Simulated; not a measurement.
# Molecular dynamics of Cl₃GeH₅OSi

input.yaml

```yaml
crystal:
  periodic: [false, false, false]
  atoms:
    - { symbol: Ge, position_ang: [0.079436, 0.001871, -0.057792] }
    - { symbol: O, position_ang: [-0.275221, -0.026896, 1.782593] }
    - { symbol: H, position_ang: [-1.063674, 0.274523, 2.236167] }
    - { symbol: Cl, position_ang: [2.005834, 0.718341, -0.61812] }
    - { symbol: Cl, position_ang: [-1.200107, 1.717708, -0.399537] }
    - { symbol: Cl, position_ang: [-0.831716, -1.466466, -1.315732] }
    - { symbol: Si, position_ang: [1.505962, -2.412735, 1.169941] }
    - { symbol: H, position_ang: [0.744307, -3.663397, 1.455548] }
    - { symbol: H, position_ang: [2.110516, -2.57861, -0.178] }
    - { symbol: H, position_ang: [2.634672, -2.343621, 2.14248] }
    - { symbol: H, position_ang: [0.28469, -0.983114, 1.863948] }
basis:
  gaussian: { orbitals: def2-SVP }
hamiltonian:
  xc: hf
md:
  timestep: 0.5
  n_steps: 200
  ensemble: nve
  temperature: 100.0
  initial_velocities: maxwell_boltzmann
  seed: 2506
```

Run as:

```bash
$ dft run input.yaml --threads 4 --pin off --max-ram 5120MiB --backend cpu --events-out ev --progress --plain --runs-dir out
```

It starts at the highest image of a converged band. Of that band: Neighbouring images differ by up to 3.1 eV, so the band resolves the path poorly. A vibrational analysis at the climbing image gives one clearly imaginary mode, 1537i cm⁻¹: a first-order saddle point.

Output, in part (one step line in 7, the closing report, with atoms numbered from 0):

```
md step     0: t =     0.00 fs  T =   100.0 K  F+E_penalty+E_count = -103940.44619242 eV  E_kin = 0.116334 eV  conserved = -103940.32985842 eV  (36 SCF iters)
md step     7: t =     3.50 fs  T =    65.7 K  F+E_penalty+E_count = -103940.40588777 eV  E_kin = 0.076381 eV  conserved = -103940.32950684 eV  (37 SCF iters)
md step    14: t =     7.00 fs  T =    59.6 K  F+E_penalty+E_count = -103940.39871999 eV  E_kin = 0.069338 eV  conserved = -103940.32938150 eV  (29 SCF iters)
md step    21: t =    10.50 fs  T =    36.5 K  F+E_penalty+E_count = -103940.37141719 eV  E_kin = 0.042432 eV  conserved = -103940.32898504 eV  (29 SCF iters)
md step    28: t =    14.00 fs  T =    66.8 K  F+E_penalty+E_count = -103940.40694081 eV  E_kin = 0.077691 eV  conserved = -103940.32925028 eV  (37 SCF iters)
md step    35: t =    17.50 fs  T =    93.6 K  F+E_penalty+E_count = -103940.43841282 eV  E_kin = 0.108869 eV  conserved = -103940.32954409 eV  (36 SCF iters)
md step    42: t =    21.00 fs  T =   159.2 K  F+E_penalty+E_count = -103940.51511253 eV  E_kin = 0.185254 eV  conserved = -103940.32985889 eV  (37 SCF iters)
md step    49: t =    24.50 fs  T =   219.9 K  F+E_penalty+E_count = -103940.58500995 eV  E_kin = 0.255776 eV  conserved = -103940.32923364 eV  (36 SCF iters)
md step    56: t =    28.00 fs  T =   369.2 K  F+E_penalty+E_count = -103940.75884005 eV  E_kin = 0.429507 eV  conserved = -103940.32933266 eV  (36 SCF iters)
md step    63: t =    31.50 fs  T =   552.3 K  F+E_penalty+E_count = -103940.97200667 eV  E_kin = 0.642533 eV  conserved = -103940.32947396 eV  (37 SCF iters)
md step    70: t =    35.00 fs  T =   755.7 K  F+E_penalty+E_count = -103941.20900399 eV  E_kin = 0.879086 eV  conserved = -103940.32991777 eV  (35 SCF iters)
md step    77: t =    38.50 fs  T =   945.4 K  F+E_penalty+E_count = -103941.42979831 eV  E_kin = 1.099766 eV  conserved = -103940.33003261 eV  (35 SCF iters)
md step    84: t =    42.00 fs  T =  1137.1 K  F+E_penalty+E_count = -103941.65246762 eV  E_kin = 1.322850 eV  conserved = -103940.32961800 eV  (35 SCF iters)
md step    91: t =    45.50 fs  T =  1331.0 K  F+E_penalty+E_count = -103941.87759313 eV  E_kin = 1.548355 eV  conserved = -103940.32923771 eV  (35 SCF iters)
md step    98: t =    49.00 fs  T =  1516.4 K  F+E_penalty+E_count = -103942.09322577 eV  E_kin = 1.764091 eV  conserved = -103940.32913519 eV  (35 SCF iters)
md step   105: t =    52.50 fs  T =  1680.8 K  F+E_penalty+E_count = -103942.28464259 eV  E_kin = 1.955365 eV  conserved = -103940.32927808 eV  (36 SCF iters)
md step   112: t =    56.00 fs  T =  1800.4 K  F+E_penalty+E_count = -103942.42404412 eV  E_kin = 2.094520 eV  conserved = -103940.32952370 eV  (36 SCF iters)
md step   119: t =    59.50 fs  T =  1930.5 K  F+E_penalty+E_count = -103942.57610351 eV  E_kin = 2.245869 eV  conserved = -103940.33023412 eV  (36 SCF iters)
md step   126: t =    63.00 fs  T =  2016.8 K  F+E_penalty+E_count = -103942.67663927 eV  E_kin = 2.346218 eV  conserved = -103940.33042091 eV  (36 SCF iters)
md step   133: t =    66.50 fs  T =  2019.3 K  F+E_penalty+E_count = -103942.67937527 eV  E_kin = 2.349186 eV  conserved = -103940.33018958 eV  (36 SCF iters)
md step   140: t =    70.00 fs  T =  1911.6 K  F+E_penalty+E_count = -103942.55380873 eV  E_kin = 2.223839 eV  conserved = -103940.32996959 eV  (36 SCF iters)
md step   147: t =    73.50 fs  T =  1707.8 K  F+E_penalty+E_count = -103942.31578149 eV  E_kin = 1.986709 eV  conserved = -103940.32907296 eV  (29 SCF iters)
md step   154: t =    77.00 fs  T =  1590.4 K  F+E_penalty+E_count = -103942.17873124 eV  E_kin = 1.850126 eV  conserved = -103940.32860548 eV  (29 SCF iters)
md step   161: t =    80.50 fs  T =  1609.8 K  F+E_penalty+E_count = -103942.20176043 eV  E_kin = 1.872734 eV  conserved = -103940.32902638 eV  (29 SCF iters)
md step   168: t =    84.00 fs  T =  1733.1 K  F+E_penalty+E_count = -103942.34600909 eV  E_kin = 2.016184 eV  conserved = -103940.32982512 eV  (29 SCF iters)
md step   175: t =    87.50 fs  T =  1846.5 K  F+E_penalty+E_count = -103942.47827626 eV  E_kin = 2.148156 eV  conserved = -103940.33012017 eV  (29 SCF iters)
md step   182: t =    91.00 fs  T =  1926.9 K  F+E_penalty+E_count = -103942.57198978 eV  E_kin = 2.241598 eV  conserved = -103940.33039171 eV  (29 SCF iters)
md step   189: t =    94.50 fs  T =  2033.4 K  F+E_penalty+E_count = -103942.69594253 eV  E_kin = 2.365589 eV  conserved = -103940.33035386 eV  (28 SCF iters)
md step   196: t =    98.00 fs  T =  2168.6 K  F+E_penalty+E_count = -103942.85247135 eV  E_kin = 2.522769 eV  conserved = -103940.32970272 eV  (28 SCF iters)
md step   200: t =   100.00 fs  T =  2254.0 K  F+E_penalty+E_count = -103942.95213967 eV  E_kin = 2.622165 eV  conserved = -103940.32997510 eV  (29 SCF iters)
Total energy: -103942.95213967 eV, -3819.8330360696 hartree
Atom 0 at     0.292533    -0.279320    -0.323983 Å, force     2.183965    -3.723116     0.149944 eV/Å
Atom 1 at    -0.977615     0.970453     3.342326 Å, force     0.259196    -1.156276    -0.889041 eV/Å
Atom 2 at    -1.247825     1.343715     2.521246 Å, force    -0.057395    -0.000583    -0.121027 eV/Å
Atom 3 at     2.018841     0.834654    -0.855578 Å, force     0.894051     0.175369    -0.818790 eV/Å
Atom 4 at    -0.963311     1.192886     0.090598 Å, force    -3.180003     3.493077     1.225877 eV/Å
Atom 5 at    -0.872241    -1.385928    -1.760910 Å, force     0.272609    -0.199574    -0.671350 eV/Å
Atom 6 at     1.191849    -2.022246     1.108938 Å, force     0.065006    -0.103548    -0.063548 eV/Å
Atom 7 at     0.163030    -2.954077     1.634613 Å, force     0.007325     0.275011     0.000274 eV/Å
Atom 8 at     2.023039    -2.771297     0.124180 Å, force    -0.067345     0.138294     0.110307 eV/Å
Atom 9 at     2.065054    -1.468894     2.174321 Å, force    -0.206245     0.002435    -0.107187 eV/Å
Atom 10 at    -1.106997     1.641640     3.959357 Å, force    -0.171164     1.098911     1.184542 eV/Å
Dipole moment:    -0.030377     0.128438     0.347402 e Å
```

The run went to its last step. The conserved energy stayed within 0.12 meV per atom of its start (net change -0.011 meV per atom), so the integration is sound. The kinetic energy rose, since the run started high on the potential surface and went downhill. It ends in pieces (Cl3GeH3Si + H2O), so much of that is their flight and rotation, not heat. A run of 0.1 ps of so small a system gives no equilibrium averages. The orbitals stay closed-shell, which can raise the energy where a bond breaks towards radicals; this wasn't checked here.

Between its relaxed ends the band would form Ge1–Si7, O2–H11 and break Ge1–O2, Si7–H11. These pairs go: Ge1–Si7 3.06 → 2.43 Å, O2–H11 1.11 → 0.92 Å, Ge1–O2 1.87 → 4.08 Å, Si7–H11 2.00 → 5.18 Å. In the last frame they stand as after the step (other bonds may differ from the relaxed reactants and products). It ends as Cl3GeH3Si + H2O. Pairs count as bonded within 1.25 times the sum of covalent radii (0.12 Å more for H–H).

Last frame:

```xyz
11
Properties=species:S:1:pos:R:3
Ge 0.292 -0.279 -0.324
O -0.978 0.971 3.342
H -1.248 1.344 2.521
Cl 2.019 0.835 -0.856
Cl -0.963 1.193 0.091
Cl -0.872 -1.386 -1.761
Si 1.192 -2.022 1.109
H 0.163 -2.954 1.635
H 2.023 -2.771 0.124
H 2.065 -1.469 2.174
H -1.107 1.642 3.959
```

The run took 7.9 min on 4 threads of Arm Neoverse V2, on a shared host, peak memory 0.41 GiB.
